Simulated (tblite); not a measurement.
C3H8AsB.
Numbering: `[CH3:1][C:2]#[C:3][BH2-:4][AsH3+:5]` (hydrogens: H6, H7, H8 on C1; H9, H10 on B4; H11, H12, H13 on As5)
Bond orders are those of one Lewis drawing.

Computed with GFN2-xTB (tblite), gas phase: L-BFGS steps from a force-field or distance-geometry start until the largest atomic force falls under 0.01 eV/Å.

Step 31: E = -381.4810 eV
```
atom  x, y, z in Å  |  force x, y, z in eV/Å
C1      2.7768    0.6234   -0.4003   -0.012  -0.005   0.003
C2      1.5098    0.0544    0.0204    0.001   0.017  -0.011
C3      0.4617   -0.4244    0.3749   -0.012  -0.005   0.003
B4     -0.8063   -1.1323    0.8937   -0.002  -0.014   0.008
As5    -2.3987    0.0770    0.0715   -0.037  -0.001   0.002
H6      3.3259    0.9976    0.4652   -0.004  -0.011  -0.021
H7      2.6082    1.4494   -1.0924    0.000  -0.005   0.005
H8      3.3792   -0.1359   -0.9014   -0.006   0.018   0.015
H9     -1.0324   -2.2002    0.4201    0.011  -0.023  -0.012
H10    -1.0036   -1.0462    2.0640    0.009   0.005   0.023
H11    -3.8798   -0.0950    0.2180    0.035   0.013  -0.012
H12    -2.4578    1.5320    0.3647    0.009   0.013   0.004
H13    -2.4874    0.3007   -1.3947    0.007  -0.001  -0.008
```

Step 32: E = -381.4812 eV
```
atom  x, y, z in Å  |  force x, y, z in eV/Å
C1      2.7744    0.6247   -0.4014   -0.018  -0.007   0.008
C2      1.5059    0.0568    0.0191    0.015   0.016  -0.013
C3      0.4587   -0.4236    0.3748   -0.006  -0.005   0.003
B4     -0.8071   -1.1351    0.8960    0.005   0.001  -0.004
As5    -2.3987    0.0745    0.0731   -0.053  -0.009   0.006
H6      3.3237    0.9987    0.4644   -0.012  -0.017  -0.027
H7      2.6080    1.4514   -1.0937   -0.004  -0.014   0.009
H8      3.3773   -0.1351   -0.9023   -0.020   0.026   0.023
H9     -1.0325   -2.2024    0.4223    0.014  -0.034  -0.017
H10    -1.0039   -1.0498    2.0657    0.011   0.008   0.035
H11    -3.8835   -0.0873    0.2129    0.055   0.016  -0.015
H12    -2.4486    1.5293    0.3659    0.007   0.020   0.005
H13    -2.4781    0.2985   -1.3932    0.005   0.000  -0.011
```

Step 33: E = -381.4816 eV
```
atom  x, y, z in Å  |  force x, y, z in eV/Å
C1      2.7704    0.6267   -0.4032   -0.026  -0.005   0.011
C2      1.5001    0.0605    0.0170    0.024   0.006  -0.012
C3      0.4545   -0.4227    0.3750    0.004  -0.003   0.001
B4     -0.8075   -1.1403    0.9001    0.014   0.018  -0.019
As5    -2.4003    0.0705    0.0757   -0.055  -0.012   0.008
H6      3.3204    1.0004    0.4627   -0.021  -0.022  -0.026
H7      2.6074    1.4544   -1.0956   -0.013  -0.022   0.012
H8      3.3741   -0.1333   -0.9036   -0.036   0.027   0.028
H9     -1.0319   -2.2071    0.4261    0.019  -0.038  -0.021
H10    -1.0034   -1.0561    2.0695    0.014   0.011   0.040
H11    -3.8893   -0.0737    0.2038    0.067   0.017  -0.018
H12    -2.4347    1.5256    0.3672    0.005   0.024   0.006
H13    -2.4641    0.2955   -1.3910    0.002  -0.001  -0.010
```

**Question.** Estimate the geometry and energy of step 34. (The exact step hangs on the optimiser's Hessian estimate; all steps are aligned on step 33, rigid shifts and turns removed.)

**Answer.** E = -381.4821 eV, largest force 0.066 eV/Å
```
atom  x, y, z in Å  |  force x, y, z in eV/Å
C1      2.7656    0.6291   -0.4051   -0.029   0.000   0.010
C2      1.4938    0.0646    0.0147    0.020  -0.009  -0.004
C3      0.4502   -0.4220    0.3754    0.012  -0.002  -0.001
B4     -0.8073   -1.1464    0.9047    0.020   0.026  -0.026
As5    -2.4033    0.0659    0.0788   -0.032  -0.006   0.005
H6      3.3164    1.0021    0.4603   -0.027  -0.020  -0.013
H7      2.6064    1.4574   -1.0975   -0.025  -0.023   0.010
H8      3.3701   -0.1308   -0.9046   -0.046   0.017   0.025
H9     -1.0304   -2.2134    0.4301    0.024  -0.029  -0.020
H10    -1.0022   -1.0632    2.0745    0.019   0.015   0.030
H11    -3.8954   -0.0570    0.1924    0.061   0.016  -0.018
H12    -2.4194    1.5218    0.3686    0.003   0.019   0.006
H13    -2.4488    0.2924   -1.3886   -0.001  -0.004  -0.005
```

The energy changes by -0.0005 eV. The first-order estimate −F·Δx gives -0.0006 eV and the mean of the old and new forces, exact on a quadratic surface, -0.0005 eV. The step makes an angle of 83° with the force vector and moves no atom by more than 0.021 Å.

The cost below is that of the whole relaxation. Time: 0.51 s of wall time. Hardware: Arm Neoverse N1, one thread (shared host).
